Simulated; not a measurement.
Reaction (ligand exchange at the Si–C bond): `F[C]1=C([SiH3])[CH2][AlH]1` + `NBO` → `OBN[SiH3]` + `F[C]1=C[CH2][AlH]1`

Isolated molecules relaxed with PBE0-D4/def2-TZVP; ΔE leaves out vibrations. CBS: MP2 limit from def2 TZ/QZ plus the TZ coupled-cluster correction, frozen cores. This one scheme is used for every species. DFT in def2-TZVPP. One conformer a species, not always the lowest.

`F[C]1=C([SiH3])[CH2][AlH]1`:

```xyz
12

F    -2.110    1.256   -0.565
C    -0.965    1.089    0.100
C    -0.147    0.031   -0.084
Si   -0.390   -1.410   -1.251
C     1.084    0.138    0.827
Al    0.234    1.805    1.429
H    -0.404   -2.669   -0.457
H    -1.649   -1.296   -2.027
H     0.768   -1.470   -2.183
H     1.166   -0.699    1.525
H     2.020    0.193    0.265
H     0.392    3.032    2.421
```

`NBO`:

Cartesian coordinates in Å:
```
N -0.071 0.369 -1.000
B 0.250 -0.149 0.257
O -0.739 -0.251 1.200
H -1.000 0.671 -1.241
H 0.604 0.470 -1.734
H 1.378 -0.495 0.491
H -0.422 -0.615 2.026
```

`OBN[SiH3]`:

```xyz
10

O    -1.035    1.064   -1.024
B     0.316    0.852   -0.968
N     0.784   -0.077   -0.018
Si   -0.206   -0.981    1.094
H    -1.293    1.705   -1.687
H     1.071    1.435   -1.699
H     1.778   -0.230    0.020
H    -1.166   -1.862    0.382
H    -0.968   -0.086    2.001
H     0.719   -1.820    1.900
```

`F[C]1=C[CH2][AlH]1`:

Cartesian coordinates in Å:
```
F 1.165 2.323 0.045
C 0.450 1.202 -0.078
C 0.792 0.040 0.510
C -0.198 -1.071 0.202
Al -1.098 0.344 -0.831
H 1.676 -0.097 1.136
H -0.686 -1.468 1.096
H 0.255 -1.911 -0.331
H -2.355 0.639 -1.750
```

| level | ΔE (eV) |
| --- | --- |
| PBE-D4 | -0.26 |
| r2SCAN-D4 | -0.34 |
| B2PLYP | -0.38 |
| PBE | -0.28 |
| CCSD/def2-TZVPP | -0.40 |
| SCS-MP2/def2-QZVPP | -0.40 |
| HF/CBS(def2) | -0.53 |
| MP2/CBS(def2) | -0.36 |

Q: What does CCSD(T)/CBS give? (Estimate.)

A: the program gave: -0.38 eV. The listed levels differ from it by 0.12, 0.04, 0.00, 0.10, -0.02, -0.02, -0.15, 0.02 eV.

Largest T1 diagnostic among the species: 0.013.

The D4 term adds +0.04 eV with B3LYP and +0.02 eV with PBE0; it sums over pairs of atoms, weighted by their polarisabilities, and B3LYP, whose exchange is more repulsive, gets the larger term. In def2-TZVPP, CCSD(T) changes the Hartree–Fock value by +0.15 eV (the triples alone add +0.03 eV) and MP2 changes it by +0.17 eV. From PBE to PBE0 (25 % exact exchange), in def2-TZVPP and without D4, ΔE moves by −0.05 eV.

B3LYP here is the variant with VWN-RPA as its local correlation; programs differ in this.

CCSD(T)/CBS has its own doubt, a few kJ/mol and more with outer-core shells, so smaller differences from it don't rank the levels.

Wall-clock times of runs on species here (7 to 12 atoms): PBE-D4/def2-TZVPP single point (4 runs), 1.5 to 3.7 s each on 2 to 4 threads; PBE0-D4/def2-TZVPP single point (4 runs), 1.8 to 4.2 s each on 2 to 4 threads; CCSD(T)/def2-QZVPP single point, 6.5 s on one NVIDIA H100 GPU, with 2 threads; PBE0-D4/def2-TZVP relaxation (4 runs), 14 s to 2 min each on 2 to 4 threads; CCSD(T)/def2-TZVPP single point (4 runs), 18 s to 4.5 min each on 2 to 4 threads; PBE0-D4/def2-TZVP vibrational analysis (3 runs), 62 s to 3.2 min each on 2 threads. They ran on various Arm Neoverse and Intel Xeon processors (where recorded). Some hosts and some GPUs were shared with other jobs. The program was a development build.
